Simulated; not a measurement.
The numbers below are computed, except where a source is named.
Am LVI, 40 electrons, occupied as [Kr] 4d4 (the NIST ground configuration). Code: a radial shooting solver on a logarithmic mesh with Libxc functionals. Model: Dirac Kohn-Sham, PBE, spin-unpolarised, spherical densities, point nucleus; open shells are shared between the two j in proportion to 2j + 1.

Radial electron density D(r) = 4 pi r^2 rho(r):

```
   r/bohr * D(r) (the largest magnitude, 184, reaches the edge; | marks zero)
 0.001124 |         *
 0.001452 |            *
  0.00186 |                *
 0.002403 |                     *
 0.003079 |                           *
 0.003977 |                                 *
 0.005097 |                                       *
 0.006584 |                                           *
 0.008437 |                                            *
   0.0109 |                                          *
  0.01397 |                                        *
  0.01804 |                                      *
  0.02312 |                                          *
  0.02986 |                                                 *
  0.03827 |                                                      *
  0.04943 |                                                   *
  0.06335 |                                           *
  0.08183 |                                           *
   0.1049 |                                                  *
   0.1355 |                                            *
   0.1736 |                          *
   0.2242 |                  *
   0.2873 |                  *
   0.3712 |         *
   0.4756 | *
   0.6144 *
   0.7873 *
```

D(r) has 4 maxima, at r = 0.00830, 0.0395, 0.111, 0.257 bohr, and minima at 0.0172, 0.0720, 0.232 bohr, inside which lie 2.09, 10.91, 29.76 electrons.

Run time: the calculation behind this needed 0.12 s on one thread (processor not recorded).
